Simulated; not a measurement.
U39+, configuration [Kr] 4d10 4f7 (the NIST ground configuration).

All-electron calculation, non-relativistic Kohn-Sham, PBE, spin-polarised, spherical densities, point nucleus; open shells are filled with parallel spins first (spin-orbit coupling, left out, can overturn this in heavy ions); relativity is left out, which matters for an element this heavy. Program: a radial shooting solver on a logarithmic mesh with Libxc functionals.

Energy parts (eV):
total: -675321.49
kinetic: 675233.20
electron-nucleus: -1520079.17
Hartree: 179750.10
exchange-correlation: -10225.62

Orbitals (lengths in bohr, moments of r in powers of bohr; r(90%) holds 90 % of the orbital's charge):
orbital  occ.  eigenvalue (eV)  r(90%)
1s down     1        -101937.0  0.0292
1s up       1        -101936.9  0.0292
2s up       1        -18895.73   0.105
2s down     1        -18894.85   0.105
2p up       3        -18329.86  0.0935
2p down     3        -18329.36  0.0935
3s up       1        -5840.376   0.248
3s down     1        -5826.162   0.248
3p up       3        -5566.307   0.240
3p down     3        -5553.510   0.240
3d up       5        -5055.743   0.215
3d down     5        -5046.733   0.215
4s up       1        -2429.021   0.494
4s down     1        -2416.351   0.495
4p up       3        -2302.304   0.494
4p down     3        -2289.452   0.496
4d up       5        -2069.476   0.491
4d down     5        -2055.815   0.493
4f up       7        -1759.874   0.467
4f down     0        -1743.334   0.470
5s up       0        -1318.250   0.857
5s down     0        -1313.061   0.859
5p up       0        -1258.998   0.870
5p down     0        -1253.827   0.872

The highest occupied level is 4f up at -1759.9 eV. The density falls to 0.001 e/bohr^3 at r = 1.00 bohr.

The calculation behind this needed 0.25 s on one thread (processor not recorded).
